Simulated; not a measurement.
What each rung costs, and what it gives

Saddle point of CH$_{6}$F$_{2}$OSi, closed shell (SiH₂OF₂ ([OH][SiH]([F])[F]) + CH₄ → CH₄F₂Si ([CH3][SiH]([F])[F]) + H₂O; bonds formed: Si1–C7, O2–H6; bonds broken: Si1–O2, H6–C7), PBE0-D4/def2-TZVP structure:

```xyz
11
angstrom
Si 0.1446 0.4788 -0.8243
O 0.6336 1.2684 0.7641
F -0.4603 -0.5504 -1.9242
F -0.9637 1.6193 -1.0528
H 1.4914 0.6141 -1.3967
H 0.1475 0.0979 0.9277
C -0.2132 -1.1167 0.5401
H 0.0949 2.0289 1.0054
H -1.2440 -1.3464 0.2782
H 0.4698 -1.8175 0.0602
H -0.1007 -1.2764 1.6225
```

Barriers are electronic and count from the start structure reached by relaxing down the imaginary mode.

Computed with an electronic-structure code (basis: as named in each row); correlated methods freeze the cores. B3LYP uses VWN-RPA correlation. Extrapolation: Hartree–Fock as exp(−7.88 √X), correlation as X^−2.97.

Times are rough, for one single point on 8 threads of a shared host (Intel Xeon 6975P-C).

The estimate by CCSD(T) at an estimated basis limit (MP2 extrapolated from triple and quadruple zeta, plus CCSD(T) − MP2 in triple zeta) is 3.069 eV.

| method | basis | time (s) | barrier (eV) | method less estimate |
| --- | --- | --- | --- | --- |
| HF | STO-3G | under 1 | 4.498 | 1.429 |
| PBE-D4 | STO-3G | under 1 | 2.373 | -0.695 |
| SPW92 | def2-SVP | under 1 | 1.906 | -1.162 |
| B3LYP-D4 | 6-31G | under 1 | 2.600 | -0.468 |
| PBE-D4 | def2-SVP | under 1 | 2.382 | -0.687 |
| PBE0-D4 | def2-SVP | under 1 | 2.596 | -0.472 |
| SPW92 | def2-TZVPP | under 1 | 2.146 | -0.922 |
| PBE-D4 | def2-TZVPP | under 1 | 2.618 | -0.451 |
| BLYP-D4 | def2-TZVPP | under 1 | 2.952 | -0.116 |
| B3LYP-D4 | def2-TZVPP | under 1 | 3.076 | 0.007 |
| BHLYP-D4 | def2-TZVPP | under 1 | 3.311 | 0.242 |
| PBE0-D4 | def2-TZVPP | under 1 | 2.815 | -0.254 |
| wB97M-V | def2-SVP | under 1 | 2.694 | -0.375 |
| CAM-B3LYP-D4 | def2-TZVPP | 1 | 3.074 | 0.005 |
| r2SCAN-D4 | def2-TZVPP | 1 | 2.801 | -0.267 |
| r2SCAN0-D4 | def2-TZVPP | 1 | 2.929 | -0.139 |
| CCSD(T) | def2-SVP | 2 | 3.087 | 0.019 |
| B2PLYP | def2-TZVPP | 2 | 3.128 | 0.059 |
| PBE-QIDH | def2-TZVPP | 2 | 2.973 | -0.096 |
| RPA on PBE | def2-TZVPP | 2 | 3.100 | 0.032 |
| B97M-V | def2-TZVPP | 2 | 3.037 | -0.032 |
| wB97X-V | def2-TZVPP | 2 | 2.999 | -0.070 |
| wB97M-V | def2-TZVPP | 2 | 2.945 | -0.123 |
| MP2 | def2-QZVPP | 6 | 3.018 | -0.051 |
| CCSD(T) | def2-TZVPP | 21 | 3.102 | 0.034 |

All methods are single points on the PBE0-D4 structures.

The T1 diagnostic stays at or below 0.012.

Labels in which every atom is bracketed show which atoms are joined, not bond orders.
